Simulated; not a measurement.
Species: As22Ga22H42 nanodot, charge 0, multiplicity 1, gas phase. Level: PBE-D3(BJ)/def2-SVP. The geometry has C3v symmetry (within 0.05 Å) and had no frequency check at the DFT level, so a distortion to lower symmetry isn't ruled out. 1 Ha = 27.2114 eV.

| state (all at the geometry of the parent) | total energy (Ha) |
|---|---|
| parent, N electrons | -91537.78281 |
| N − 1 electrons | -91537.53859 |
| N + 1 electrons | -91537.83733 |

The Kohn–Sham HOMO–LUMO gap of the parent is 2.79 eV, and the atom farthest from the centroid lies 7.6 Å from it.

Task: Work out the vertical ionisation energy, the vertical electron affinity and the fundamental gap. Read what the fundamental gap exceeds the Kohn–Sham gap by as a charging energy e²/C, and give C and the radius of a conducting sphere of that capacitance.

Result: IE = E(N − 1) − E(N) = 0.24422 Ha = 6.65 eV. EA = E(N) − E(N + 1) = 0.05452 Ha = 1.48 eV. Both are measured against an electron at rest far away. Fundamental gap IE − EA = 5.17 eV. The basis has no diffuse functions, which puts the anion too high, so the affinity is too small and the gap too large. Charging energy U = 5.17 − 2.79 = 2.38 eV. C = e²/U = 0.1602 aF·eV / 2.38 eV = 0.067 aF. A sphere has C = 4πε₀R, so R = 14.40 eV·Å / U = 6.1 Å, against 7.6 Å to the farthest nucleus. The reading is a model: it holds as far as a semilocal functional adds the electron as a classical charge, and a dielectric around the species lowers U.
